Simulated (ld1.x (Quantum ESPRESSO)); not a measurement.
cobalt TM semilocal: all-electron and pseudo phase curves

| Quantity | Value |
| --- | --- |
| Element | Co (Z = 27) |
| Generator | ld1.x (Quantum ESPRESSO) 7.5 |
| Type | norm-conserving Troullier–Martins (semilocal form) |
| Functional | PBEsol |
| Relativity | scalar-relativistic |
| Frozen core | [Ar] |
| Valence charge | 9 |
| Reference configuration | 3d7.5 4s1.5 4p0 |
| Partial waves | 4s (bound): rc 1.65 bohr; 3d (bound): rc 1.10 bohr; 4p (bound, empty): rc 2.75 bohr |
| Local potential | the p channel |
| Core correction | none |

The phase is arctan(r·u′/u) with u = r·R(r), unwrapped; energies in Ry, scanned from -2 to 5 Ry. A pole is an energy at which the radial function vanishes at the test radius. The pseudo phase is shifted by a multiple of π to meet the all-electron one at the reference energy, and phase errors are pseudo minus all-electron; the curves can meet again beyond the range given. Levels narrower than the energy grid can be missing from the lists of poles.

For each channel, where are the poles, and over which energies does the pseudopotential scatter like the atom?

| channel | radius (bohr) | reference energy (Ry) | poles, all-electron | poles, pseudo | unbroken range about the reference energy with phases within 0.05 rad | phase error 1 Ry above the reference energy (rad) |
| --- | --- | --- | --- | --- | --- | --- |
| s | 3.00 | -0.36 | 0.65 | 0.62, 3.84 | below 1.6 | -0.007 |
| p | 3.00 | -0.07 | 1.49 | 1.44 | below 2.6 | -0.006 |
| d | 3.00 | -0.45 | -0.38, 3.03 | -0.38, 3.07 | below 4.9 | +0.003 |

Phases in the s channel:

```json
{"E (Ry)": "-2.00", "all-electron": "1.279", "pseudo": "1.278"}
{"E (Ry)": "-1.52", "all-electron": "1.201", "pseudo": "1.200"}
{"E (Ry)": "-1.04", "all-electron": "1.017", "pseudo": "1.015"}
{"E (Ry)": "-0.56", "all-electron": "0.186", "pseudo": "0.185"}
{"E (Ry)": "-0.08", "all-electron": "-1.199", "pseudo": "-1.201"}
{"E (Ry)": "0.40", "all-electron": "-1.500", "pseudo": "-1.504"}
{"E (Ry)": "0.88", "all-electron": "-1.619", "pseudo": "-1.629"}
{"E (Ry)": "1.36", "all-electron": "-1.703", "pseudo": "-1.730"}
{"E (Ry)": "1.84", "all-electron": "-1.795", "pseudo": "-1.876"}
{"E (Ry)": "2.32", "all-electron": "-1.944", "pseudo": "-2.389"}
{"E (Ry)": "2.80", "all-electron": "-2.334", "pseudo": "-4.177"}
{"E (Ry)": "3.28", "all-electron": "-3.568", "pseudo": "-4.567"}
{"E (Ry)": "3.76", "all-electron": "-4.276", "pseudo": "-4.696"}
{"E (Ry)": "4.24", "all-electron": "-4.482", "pseudo": "-4.789"}
{"E (Ry)": "4.72", "all-electron": "-4.575", "pseudo": "-4.905"}
```

The calculation behind this took 3 s of wall time on one thread (processor not recorded).
